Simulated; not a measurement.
A set of 12 reactions (redistribution), with CCSD(T)/CBS values in kJ/mol:

```json
{"reaction": "`[F][Al]([Cl])[GeH3]` + `N[SiH](O)Cl` → `[Cl][Al]([Cl])[GeH3]` + `N[SiH](O)F`", "ΔE": "-28.3"}
{"reaction": "`CS[SiH](O)S` + `NBS` → `CS[SiH](N)O` + `SBS`", "ΔE": "39.3"}
{"reaction": "`[NH2][AlH][Br]` + `C[Si](C)(O)P` → `[CH3][Al]([NH2])[Br]` + `C[SiH](O)P`", "ΔE": "-1.5"}
{"reaction": "`COB(N)O[SiH3]` + `[SiH3]B(Cl)Cl` → `COB(N)[SiH3]` + `[SiH3]OB(Cl)Cl`", "ΔE": "-11.1"}
{"reaction": "`COB(N)O` + `[OH][Al]([SH])[SH]` → `COB(N)S` + `[OH][Al]([OH])[SH]`", "ΔE": "37.7"}
{"reaction": "`B[SiH](F)S` + `[NH2][Zr]([F])([F])[F]` → `B[SiH](N)F` + `[F][Zr]([F])([F])[SH]`", "ΔE": "-21.1"}
{"reaction": "`[CH3][AlH][Se]C` + `CB(F)[SiH3]` → `[CH3][AlH][B](C)F` + `C[Se][SiH3]`", "ΔE": "84.0"}
{"reaction": "`C[Si](N)(N)N` + `N[SiH](Cl)BF` → `N[Si](N)(N)Cl` + `C[SiH](N)BF`", "ΔE": "6.5"}
{"reaction": "`BC[SiH](C)Cl` + `[CH3][SnH]([SiH3])[Cl]` → `[BH2][SnH]([CH3])[SiH3]` + `C[SiH](Cl)CCl`", "ΔE": "204.9"}
{"reaction": "`B[SiH2]CS[SiH3]` + `N#C[S][GeH3]` → `B[SiH2]SC#N` + `[SiH3]S[CH2][GeH3]`", "ΔE": "-12.5"}
{"reaction": "`C[SiH2][SiH](Cl)Cl` + `COB(N)F` → `CO[SiH](Cl)Cl` + `C[SiH2]B(N)F`", "ΔE": "28.0"}
{"reaction": "`[Cl][GeH]1[CH2][O]1` + `C=N[SiH2][SiH2]O` → `C=[N][GeH]1[CH2][O]1` + `O[SiH2][SiH2]Cl`", "ΔE": "0.3"}
```

Isolated molecules relaxed with PBE0-D4/def2-TZVP; ΔE leaves out vibrations. CBS: MP2 limit from def2 TZ/QZ plus the TZ coupled-cluster correction, frozen cores. This one scheme is used for every species. Functionals use def2-TZVPP. B3LYP here is the variant with VWN-RPA as its local correlation; programs differ in this. def2 core potentials past Kr. For Br, Ge, Se, Sn, Zr outer-core shells are correlated without core-valence functions, which leaves a few kJ/mol of doubt a bond. Scalar relativity is left out up to krypton. One conformer a species, not always the lowest. Close contacts that the SMILES don't draw, and that count in the energies: S···B 2.08 Å in `B[SiH](F)S`; S···B 2.08 Å in `B[SiH2]SC#N`.

Task: Give the mean, mean absolute and largest difference (level minus CCSD(T)/CBS, kJ/mol) for: PBE-D4, PBE0-D4, B3LYP-D4, ωB97X-V, B2PLYP, PBE, PBE0, HF/def2-TZVPP, SCS-MP2/def2-TZVPP, CCSD(T)/def2-TZVPP, HF/def2-QZVPP, MP2/def2-QZVPP, HF/CBS(def2), MP2/CBS(def2). (An estimate is asked.)

Result: the program gave:
```tsv
level	mean	mean absolute	largest
PBE-D4	1.6	7.6	32.9
PBE0-D4	2.4	4.9	19.7
B3LYP-D4	1.7	2.7	9.1
ωB97X-V	1.0	2.2	8.4
B2PLYP	0.5	2.0	5.9
PBE	1.2	7.6	30.9
PBE0	2.0	5.0	18.2
HF/def2-TZVPP	2.7	15.1	-60.7
SCS-MP2/def2-TZVPP	-0.5	2.0	5.1
CCSD(T)/def2-TZVPP	-0.2	1.6	-5.5
HF/def2-QZVPP	2.6	15.4	-63.0
MP2/def2-QZVPP	-0.3	2.9	-9.8
HF/CBS(def2)	2.5	15.5	-63.3
MP2/CBS(def2)	-0.2	3.2	-11.1
```

The largest T1 diagnostic in the set is 0.018, for `[F][Zr]([F])([F])[SH]` (customary mark 0.02).

CCSD(T)/CBS is a level of theory with its own doubt, and the functionals carry their triple-zeta basis error, so these figures describe this set and don't rank the functionals.

Wall times of runs on species here (6 to 14 atoms): PBE-D4/def2-TZVPP single point (48 runs), 1.1 to 7.5 s each on 2 to 4 threads, plus one NVIDIA H100 GPU for one of the runs; B3LYP-D4/def2-TZVPP single point (48 runs), 2 to 11 s each on 2 to 4 threads, plus one NVIDIA H100 GPU for one of the runs; wB97X-V/def2-TZVPP single point (48 runs), 3.3 to 19 s each on 2 to 4 threads, plus one NVIDIA H100 GPU for one of the runs; MP2/def2-QZVPP single point (45 runs), 7 to 56 s each on 2 to 4 threads, plus one NVIDIA H100 GPU for one of the runs; PBE0-D4/def2-TZVP relaxation (48 runs), 7 s to 3.7 min each on 2 to 4 threads, plus one NVIDIA H100 GPU for 3 of the runs; PBE0-D4/def2-TZVP vibrational analysis (35 runs), 46 s to 4.6 min each on 2 to 4 threads, plus one NVIDIA H100 GPU for one of the runs. They ran on various AMD EPYC, Arm Neoverse and Intel Xeon processors (where recorded). Some hosts and some GPUs were shared, so the times are rough. The program was a development build.
